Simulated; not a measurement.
Program: an electronic-structure code.

input.yaml

```yaml
crystal:
  periodic: [false, false, false]
  atoms:
    - { symbol: O, position_ang: [-1.167512, -1.20485, -0.457319] }
    - { symbol: Si, position_ang: [-0.237876, -0.11619, 0.48016] }
    - { symbol: O, position_ang: [0.607385, -0.969159, 1.720555] }
    - { symbol: O, position_ang: [-1.007381, 1.17906, 1.308087] }
    - { symbol: C, position_ang: [0.723959, 0.70554, -0.987575] }
    - { symbol: F, position_ang: [0.175128, 0.049207, -2.161269] }
    - { symbol: H, position_ang: [-0.804438, -0.876766, -1.401939] }
    - { symbol: H, position_ang: [0.634655, -1.932023, 1.344188] }
    - { symbol: H, position_ang: [-1.234347, 0.757816, 2.224409] }
    - { symbol: H, position_ang: [0.545034, 1.806287, -1.074458] }
    - { symbol: H, position_ang: [1.830793, 0.544079, -0.974238] }
magnetization:
  spin_polarized: true
  initial_magnetization: 1
basis:
  gaussian: { orbitals: STO-3G }
hamiltonian:
  xc: pbe
  dispersion: d4
neb:
  order_check: false
  images: 5
  f_tol: 0.5
  max_iterations: 8
  initial_path: idpp
  final_atoms:
    - { symbol: O, position_ang: [-1.67225954, -1.07411758, -0.3436711] }
    - { symbol: Si, position_ang: [-0.27652333, -0.28708072, 0.29246576] }
    - { symbol: O, position_ang: [0.41257074, -1.61049549, 1.15574221] }
    - { symbol: O, position_ang: [-0.67389414, 1.04662083, 1.31909787] }
    - { symbol: C, position_ang: [0.88409231, 0.5877463, -1.00152019] }
    - { symbol: F, position_ang: [1.47979419, -0.27354259, -1.95605813] }
    - { symbol: H, position_ang: [-2.07664278, -0.35657892, -0.96862692] }
    - { symbol: H, position_ang: [1.32578175, -1.23479391, 1.46190933] }
    - { symbol: H, position_ang: [-1.30581712, 0.61855427, 2.01781011] }
    - { symbol: H, position_ang: [0.28655891, 1.38553211, -1.52433841] }
    - { symbol: H, position_ang: [1.68173899, 1.14115668, -0.43220954] }
```

Command:

```bash
$ dft run input.yaml --threads 1 --pin off --max-ram 2048MiB --backend cpu --events-out ev --progress --plain --runs-dir out
```

Problem. What happens when this is run?

Solution. The input was rejected before any iteration.

```
Error: a molecule whose nuclei and cores have a total charge of 58 cannot have a net charge of 0 together with 1 unpaired electrons
```

The PBE-D4/STO-3G path search behind this (11 atoms in its input) lasted 0.03 s of wall time on one thread of Intel Xeon 6975P-C (Granite Rapids). The host was shared with other jobs. The program was a development build.
